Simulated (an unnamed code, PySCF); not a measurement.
The same groups moved round the core (benzothiophene ethynyl+boryl). All species are isolated molecules in the gas phase. One relaxed conformer stands for each flexible species; it need not be the lowest. Strings in code marks are SMILES.

Quantity: electronic energy of isomers of C10H7BS relative to `Bc1cc2c(C#C)cccc2s1`, in eV. The restricted reference of `Bc1c(C#C)ccc2ccsc12`, `Bc1c(C#C)ccc2sccc12`, `Bc1c(C#C)sc2ccccc12`, `Bc1cc(C#C)c2ccsc2c1`, `Bc1cc(C#C)c2sccc2c1`, `Bc1cc(C#C)cc2ccsc12`, `Bc1cc(C#C)cc2sccc12`, `Bc1cc2c(C#C)cccc2s1`, `Bc1cc2cc(C#C)ccc2s1`, `Bc1cc2ccc(C#C)cc2s1`, `Bc1cc2ccsc2cc1C#C`, `Bc1cc2sccc2cc1C#C` and `Bc1ccc(C#C)c2ccsc12` is unstable towards unrestricted orbitals.

Level 1: frozen-core CCSD(T)/cc-pVDZ // PBE0-D3(BJ)/def2-SVP (unnamed code)
Level 2: PBE-D3(BJ)/def2-TZVP // PBE0-D3(BJ)/def2-SVP (PySCF)
Level 3: frozen-core MP2/cc-pVDZ // PBE0-D3(BJ)/def2-SVP (unnamed code)
Level 4: HF/6-31G* // PBE0-D3(BJ)/def2-SVP (PySCF)

```
species                level 2  level 3  level 4
---------------------  -------  -------  -------
`Bc1c(C#C)sc2ccccc12`    0.101    0.104    0.151
`Bc1c(C#C)ccc2sccc12`    0.313    0.288    0.301
`Bc1cc2ccc(C#C)cc2s1`    0.021    0.035    0.007
`Bc1c(C#C)ccc2ccsc12`    0.283    0.261    0.285
`Bc1cc2cc(C#C)ccc2s1`    0.035    0.052   -0.002
`Bc1ccc(C#C)c2ccsc12`    0.186    0.164    0.177
`Bc1cc2sccc2cc1C#C`      0.274    0.252    0.230
`Bc1cc(C#C)cc2ccsc12`    0.244    0.228    0.169
`Bc1cc(C#C)c2ccsc2c1`    0.195    0.181    0.130
`Bc1cc(C#C)cc2sccc12`    0.249    0.238    0.178
`Bc1cc(C#C)c2sccc2c1`    0.224    0.203    0.146
`Bc1cc2ccsc2cc1C#C`      0.284    0.259    0.229
```

**Question.** What does level 1 give for each?

**Answer.** 
- `Bc1c(C#C)sc2ccccc12`: 0.112
- `Bc1c(C#C)ccc2sccc12`: 0.276
- `Bc1cc2ccc(C#C)cc2s1`: 0.024
- `Bc1c(C#C)ccc2ccsc12`: 0.249
- `Bc1cc2cc(C#C)ccc2s1`: 0.026
- `Bc1ccc(C#C)c2ccsc12`: 0.158
- `Bc1cc2sccc2cc1C#C`: 0.236
- `Bc1cc(C#C)cc2ccsc12`: 0.189
- `Bc1cc(C#C)c2ccsc2c1`: 0.158
- `Bc1cc(C#C)cc2sccc12`: 0.206
- `Bc1cc(C#C)c2sccc2c1`: 0.176
- `Bc1cc2ccsc2cc1C#C`: 0.240
